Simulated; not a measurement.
Cost and result up the ladder for Ti(fmdH)3 (C₃H₉N₆Ti) (19 atoms). The state is a doublet with charge 0. Geometry: r2SCAN-D4/def2-SVP.

```xyz
19

Ti   -0.0710   -0.2158    0.0139
N     1.2552    1.3062    0.6893
C     0.7253    2.1870   -0.1457
N    -0.2568    1.7026   -0.8902
H     2.0243    1.6234    1.2678
H     1.0728    3.2382   -0.2146
H    -0.7102    2.3439   -1.5304
N     0.1461   -1.4868    1.6458
C    -0.7534   -0.7831    2.3348
N    -1.4717    0.0631    1.6253
H     0.7355   -2.1170    2.1787
H    -0.8479   -0.8726    3.4380
H    -2.0410    0.7118    2.1598
N     1.1539   -1.0209   -1.5636
C     0.0452   -1.3527   -2.1929
N    -1.0674   -1.2936   -1.4597
H     1.9750   -0.9082   -2.1498
H     0.0231   -1.6144   -3.2723
H    -1.9370   -1.5111   -1.9340
```

The program on 4 threads of Arm Neoverse V2 on a shared host. Times are rough, and most runs start from the orbitals of an earlier one. No level here is sound enough to serve as a yardstick. Binding counts from free atoms at the same level (Ti triplet, N quartet, C triplet, H doublet; other spins of the atoms weren't run), without zero-point energy or a counterpoise term.

The 6-31G sets use Cartesian d functions. B3LYP takes the VWN-RPA correlation. Correlated methods freeze 14 core orbitals; core or outer-core shells of Ti are correlated, in sets that lack core-valence functions. The rows differ in basis, and correlated rows in double-zeta sets carry the largest basis error. No other spin state of charge 0 was run.

Correlated methods converge slowly with the basis, most of all in double-zeta sets.

| level | functions | wall time |
| --- | --- | --- |
| HF/STO-3G | 72 | 1.5 s |
| HF/6-31G | 128 | 4.2 s |
| PBE-D4/def2-SVP | 202 | 7 s |
| B3LYP-D4/6-31G | 128 | 9 s |
| MP2/def2-SVP | 202 | 10 s |
| PBE0-D4/def2-SVP | 202 | 12 s |
| B97M-V/def2-TZVP | 378 | 62 s |
| PBE0-D4/def2-TZVP | 378 | 1.8 min |

Estimate what each level gives for the binding energy per atom (eV).


```csv
level,binding energy per atom (eV)
HF/STO-3G,3.09
HF/6-31G,2.41
PBE-D4/def2-SVP,4.50
B3LYP-D4/6-31G,4.07
MP2/def2-SVP,4.04
PBE0-D4/def2-SVP,4.32
B97M-V/def2-TZVP,4.24
PBE0-D4/def2-TZVP,4.27
```
